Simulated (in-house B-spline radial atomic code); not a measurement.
# Ionising At with different functionals

Computed with a radial B-spline atomic code at the basis-set limit: four-component Dirac-Coulomb Hamiltonian, Fermi nucleus of rms radius 5.53912 fm, spin-restricted, spherical fractional occupations for the functionals. The ionisation energy is the difference of two self-consistent energies, [Xe] 4f14 5d10 6s2 6p5 → [Xe] 4f14 5d10 6s2 6p4, without Breit or QED terms; ε is the level of the shell that loses the electron (mean over j). The electron is taken from both j subshells in proportion to 2j + 1, so the result is a j average, not the step between ground levels.

Hybrids are left out here: with spherical fractional occupations of an open shell their exact exchange keeps a self-interaction that integer-occupation calculations don't have.

| method | rung | ΔSCF (eV) | -ε(6p) (eV) |
| --- | --- | --- | --- |
| LDA VWN5 | LDA | 10.91 | 7.07 |
| relativistic LDA | LDA | 10.90 | 7.06 |
| LDA PW92 | LDA | 10.91 | 7.07 |
| LDA exchange-only | LDA | 9.74 | 5.96 |
| PBE | GGA | 10.70 | 6.88 |
| PBEsol | GGA | 10.74 | 6.91 |
| BLYP | GGA | 10.55 | 6.73 |
| RPBE | GGA | 10.64 | 6.83 |
| PW91 | GGA | ? | ? |
| BP86 | GGA | 10.83 | 7.01 |
| AM05 | GGA | ? | ? |
| OLYP | GGA | 10.54 | 6.70 |

Q: What does PW91 give?

A: ΔSCF 10.76 eV, and -ε(6p) = 6.93 eV.

Q: What does AM05 give?

A: ΔSCF 10.69 eV, and -ε(6p) = 6.86 eV.

Q: How do they compare with the NIST value?

A: NIST lists 9.318 eV (measured, ground level to ground level). Errors run from +0.42 to +1.60 eV. The correlated functionals all miss on the same side by more than they spread, so the cause is common to them (Breit-QED terms, spin polarisation, the choice among j levels, multiplet and fine-structure energies, or a listed next ion that isn't the cheapest removal here) and closeness doesn't rank the functionals.

Cost: 12 timed runs behind this took 3 to 3.5 s of wall time each (median 3.1 s), on one thread (processor not recorded).
